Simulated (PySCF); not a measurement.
Compound: C₉H₉NS.
Z-matrix (Å and degrees, GFN2-xTB geometry), rows numbered from 1:
```
C 
C   1  1.5300
C   2  1.5024  1  110.42
C   3  1.3989  2  119.88  1    88.32
C   4  1.3796  3  121.91  2  -177.89
C   5  1.3843  4  118.15  3    -0.10
S   6  1.7393  5  129.50  4  -179.66
C   7  1.7521  6   87.76  5   179.74
N   8  1.2719  7  116.75  6     0.04
C   9  1.3667  8  111.64  7    -0.04
C   3  1.3824  2  120.36  1   -89.43
H   1  1.0876  2  110.28  3    59.88
H   1  1.0874  2  110.45  3   179.98
H   1  1.0877  2  110.36  3   -59.82
H   2  1.0912  1  109.22  3  -120.77
H   2  1.0918  1  109.28  3   120.94
H   4  1.0803  3  119.00  2     2.38
H   5  1.0788  4  121.15  3   179.91
H   8  1.0726  7  119.48  6  -179.95
H  11  1.0787  3  121.30  2    -2.11
```

Computed, not measured: PBE0/pcSseg-1 in PySCF (dipole) on a GFN2-xTB geometry, gas phase.

Masses are those of the commonest isotopes; rigid-rotor values at the optimised geometry. The values belong to one conformer with, in the numbering `[CH3:1][CH2:2][c:3]1[cH:4][cH:5][c:6]2[s:7][cH:8][n:9][c:10]2[cH:11]1`, C1–C2–C3–C4 88°.

Task: What are A, B and C (MHz)?

Result: Ia = 193.72, Ib = 845.46, Ic = 990.48 u·Å²; 505379 MHz·u·Å²/I gives A = 2609, B = 597.8, C = 510.2 MHz.

Task: What kind of rotor is it?

Result: A near-prolate asymmetric top; Ray's κ = -0.917.

Task: Is it planar, by Δ = Ic − Ia − Ib?

Result: Not planar: Δ = Ic − Ia − Ib = -48.70 u·Å². For a rigid frame Δ = −2 Σ m c², so Σ m c² = 24.35 u·Å² lies off the ab plane: 7.37 from hydrogen and 16.97 from heavier atoms. The atom farthest from that plane is 1.49 Å away.

Task: Give the other two planar moments, Paa and Pbb, and the rms extents of the mass along the axes.

Result: Paa = Σ m a² = (Ib + Ic − Ia)/2 = 821.11 and Pbb = Σ m b² = (Ia + Ic − Ib)/2 = 169.37 u·Å². With the mass M = 163.05 u, the rms extents √(P/M) along a, b and c are 2.24, 1.02, 0.39 Å.

Task: Which types of transition are allowed, and where do some lines up to J = 2 fall?

Result: The dipole components are |μa| = 0.59 D, |μb| = 1.22 D, |μc| = 0.13 D. The squared components, which scale the intensities, stand as 0.23 : 1.00 : 0.01 (a : b : c). Some lines, for components of 0.1 D or more:

```csv
type,branch,"J(Ka,Kc)",MHz,lower level (cm⁻¹)
a,R,"1(0,1) ← 0(0,0)",1108,0.000
c,Q,"2(1,2) ← 2(0,2)",1926,0.111
b,Q,"2(1,1) ← 2(0,2)",2189,0.111
a,R,"2(1,1) ← 1(1,0)",2304,0.107
b,R,"1(1,1) ← 0(0,0)",3119,0.000
c,R,"1(1,0) ← 0(0,0)",3207,0.000
c,R,"2(1,1) ← 1(0,1)",4402,0.037
b,Q,"2(2,0) ← 2(1,1)",6036,0.184
b,R,"2(2,1) ← 1(1,0)",8337,0.107
c,R,"2(2,0) ← 1(1,0)",8340,0.107
c,R,"2(2,1) ← 1(1,1)",8424,0.104
b,R,"2(2,0) ← 1(1,1)",8427,0.104
```

Task: Estimate the classical rotational partition function at 25 K, 50 K and 298.15 K.

Result: Point group C1, symmetry number σ = 1; q = (√π/σ)·√((kT/h)³/(ABC)), k/h = 20836.6 MHz/K: 23600 at 25 K, 66800 at 50 K, 973000 at 298.15 K.

GFN2-xTB frequencies: not computed here. Constants of a rigid frame at the computed geometry: no zero-point averaging, no centrifugal distortion. A rigid rotor knows nothing of internal rotation, which can split or shift real lines. Quadrupole hyperfine structure (14N) is left out.

Timing: the PBE0/pcSseg-1 NMR shielding run behind this (20 atoms in its input) took 52 s of wall time on one thread (processor not recorded).
